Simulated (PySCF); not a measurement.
Species: `COC[S@](=O)COC(F)(F)F`. The columns A, B, C and D hold Mulliken, IAO, Hirshfeld and ESP-fitted charges (e) of one PBE0/pcSseg-1 density (PySCF), in a shuffled order. Coordinates in Å (GFN2-xTB); the density's dipole moment is (1.07, -0.10, -3.83) D.

| atom | x | y | z | A | B | C | D |
| --- | --- | --- | --- | --- | --- | --- | --- |
| C1 | 3.101 | 0.603 | -0.596 | -0.210 | -0.050 | -0.037 | -0.225 |
| O2 | 2.558 | -0.698 | -0.635 | -0.348 | -0.470 | -0.126 | -0.199 |
| C3 | 1.227 | -0.742 | -0.974 | -0.195 | -0.058 | -0.013 | -0.248 |
| S4 | 0.168 | 0.091 | 0.378 | +1.038 | +0.573 | +0.311 | +0.308 |
| O5 | 0.576 | -0.501 | 1.638 | -0.878 | -0.586 | -0.351 | -0.401 |
| C6 | -1.373 | -0.864 | -0.165 | -0.226 | -0.095 | -0.011 | +0.029 |
| O7 | -2.537 | -0.331 | 0.459 | -0.335 | -0.449 | -0.128 | -0.352 |
| C8 | -3.027 | 0.772 | -0.074 | +0.947 | +0.947 | +0.310 | +0.782 |
| F9 | -3.376 | 0.627 | -1.369 | -0.298 | -0.279 | -0.105 | -0.226 |
| F10 | -4.110 | 1.147 | 0.584 | -0.258 | -0.232 | -0.083 | -0.191 |
| F11 | -2.173 | 1.813 | -0.068 | -0.292 | -0.271 | -0.104 | -0.244 |
| H12 | 3.027 | 1.089 | -1.575 | +0.127 | +0.099 | +0.041 | +0.111 |
| H13 | 2.589 | 1.218 | 0.152 | +0.135 | +0.126 | +0.037 | +0.129 |
| H14 | 4.147 | 0.490 | -0.319 | +0.171 | +0.137 | +0.061 | +0.161 |
| H15 | 0.999 | -0.198 | -1.901 | +0.123 | +0.120 | +0.036 | +0.163 |
| H16 | 0.947 | -1.792 | -1.046 | +0.160 | +0.154 | +0.052 | +0.172 |
| H17 | -1.466 | -0.840 | -1.252 | +0.153 | +0.154 | +0.043 | +0.069 |
| H18 | -1.285 | -1.879 | 0.220 | +0.187 | +0.181 | +0.066 | +0.161 |

**Question.** Which column most likely holds the ESP-fitted charges?

**Answer.** D. Σ q r misses the density's dipole by 0.08 D (D), 1.31 D (C), 1.96 D (B), 2.90 D (A). Charges fitted to the outside potential are the only set here that is tied to the molecule's multipoles.

**Question.** And the Hirshfeld charges?

**Answer.** C. The mean sizes are 0.107 e (C), 0.232 e (D), 0.277 e (B), 0.338 e (A), and Hirshfeld charges are commonly the smallest of these schemes.

As computed, A = IAO, B = Mulliken, C = Hirshfeld, D = ESP-fitted. Hydrogens on carbon: IAO +0.12 to +0.19, Mulliken +0.10 to +0.18, Hirshfeld +0.04 to +0.07, ESP-fitted +0.07 to +0.17 e.

The ESP scheme fits charges at the nuclei, held to the total charge, to the electrostatic potential on points at 1.4 to 2.0 times the van der Waals radii. The IAO scheme counts the electrons in orthogonalised intrinsic atomic orbitals, a minimal basis polarised so that it spans the occupied orbitals exactly.

Geometry: GFN2-xTB, one conformer, isolated molecule.

Time and hardware: the PBE0/pcSseg-1 NMR shielding run behind this (18 atoms in its input) took 84 s of wall time on one thread of Arm Neoverse N1, with a peak memory of 1 GiB. The host was shared, so the time is rough.
